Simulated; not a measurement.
Species: Es43+. Configuration: [Kr] 4d10 4f10 (the NIST ground configuration). All-electron calculation, Dirac Kohn-Sham, exchange-only PBE, spin-unpolarised, spherical densities, finite nucleus; open shells fill j = l - 1/2 first; Fermi nuclear charge, rms radius 5.85 fm (estimated from 0.836 A^(1/3) + 0.57 fm). Program: a radial shooting solver on a logarithmic mesh with Libxc functionals.

Spin-orbit splittings of the eigenvalues, e(l+1/2) - e(l-1/2), with zeta = 2 splitting/(2l+1) and mean radii in bohr:

\begin{tabular}{lrrrrr}
shell & occ. & splitting (eV) & zeta (eV) & <r> j=l-1/2 & <r> j=l+1/2 \\ \hline
2p & 6 & 5554 & 3703 & 0.04023 & 0.05145 \\
3p & 6 & 1313 & 875.7 & 0.1225 & 0.1423 \\
3d & 10 & 255.2 & 102.1 & 0.1221 & 0.1278 \\
4p & 6 & 379.8 & 253.2 & 0.2732 & 0.3075 \\
4d & 10 & 70.69 & 28.28 & 0.2981 & 0.3074 \\
4f & 10 & 20.85 & 5.957 & 0.2834 & 0.2876 \\
\end{tabular}

The calculation behind this took 0.12 s (wall time) on one thread (processor not recorded).
